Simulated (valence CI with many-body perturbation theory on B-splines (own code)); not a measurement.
**Sensitivity of CI+MBPT for Og68+**

Calculated by valence CI with perturbative core correlation (CI+MBPT): four valence electrons over a frozen Dirac-Fock core [Kr] 4d10, radial functions for each j: 5 s, 5 p, 5 d, 5 f, 2 g, with the one-electron correlation potential Σ1, the two-electron term Σ2, the three-electron term Σ3, Breit, model QED; selected CI, second order for the rest (own B-spline code, finite nucleus).

The last digits are not significant, and no measured levels were compared; by estimate large intervals hold to a few tenths of a per cent, small ones and those within an open d or f shell to about a per cent. Only levels of the ground parity were solved; by the run's estimate the other parity begins above the list, which can be wrong where configurations are misplaced. The start configuration was taken from a lighter ion of the sequence.

The reference run has the lowest level (4f5/2^4) J=4 and an ionisation energy of 4800.67 eV. Its largest variational space holds 9501 state functions.

Levels are named by their leading jj configuration (3d3/2^4 stands for four electrons in 3d with j = 3/2), which in mixed levels can hold well under half, so a name can repeat and another be missing. Letters in brackets count levels of one name in rising energy.

Changed runs:
A. natural orbitals for correlation on → off
B. hole-hole ladder in Σ2 on → off
C. selection threshold (hartree) 2e-08 → 1e-06
D. size limit of the variational space 10000 → 300; second order for the rest on → off (bad on purpose)

Excitation energies of the reference run in cm⁻¹, and shifts in cm⁻¹:

```
                  Level  Reference      A      B         C      D
          (4f5/2^4) J=2      64265   +443  +2549      -0.5    -99
          (4f5/2^4) J=0     211652  +1601  +8393      +1.0  -1055
(4f5/2^3 4f7/2) J=5 [a]     427865   -447  -2275      +0.2   -169
(4f5/2^3 4f7/2) J=4 [a]     462194   -224   -917         0   +107
(4f5/2^3 4f7/2) J=1 [a]     481326   -133   -115      +0.5   -542
(4f5/2^3 4f7/2) J=6 [a]     488208   -383  -2655      +0.1    +60
    (4f5/2^3 4f7/2) J=7     493130   -551  -4275      +0.5    -91
    (4f5/2^3 4f7/2) J=8     496535   -629  -5215      +0.6   -538
(4f5/2^3 4f7/2) J=3 [a]     497860    +11   +519      -0.4   +318
(4f5/2^3 4f7/2) J=2 [a]     502959   +3.5   +537      +0.1   +166
(4f5/2^3 4f7/2) J=3 [b]     512750   +121   +970      -0.9   +291
(4f5/2^3 4f7/2) J=2 [b]     530666   +234  +1744      -0.5   +439
 Ionisation energy (eV)    4800.67  -0.20  -0.74  +0.00015  -0.14
```

Cost: 5 timed runs behind this needed 64 to 77 s of wall time each (median 72 s), on one thread of Arm Neoverse N1. The hosts were shared with other jobs.
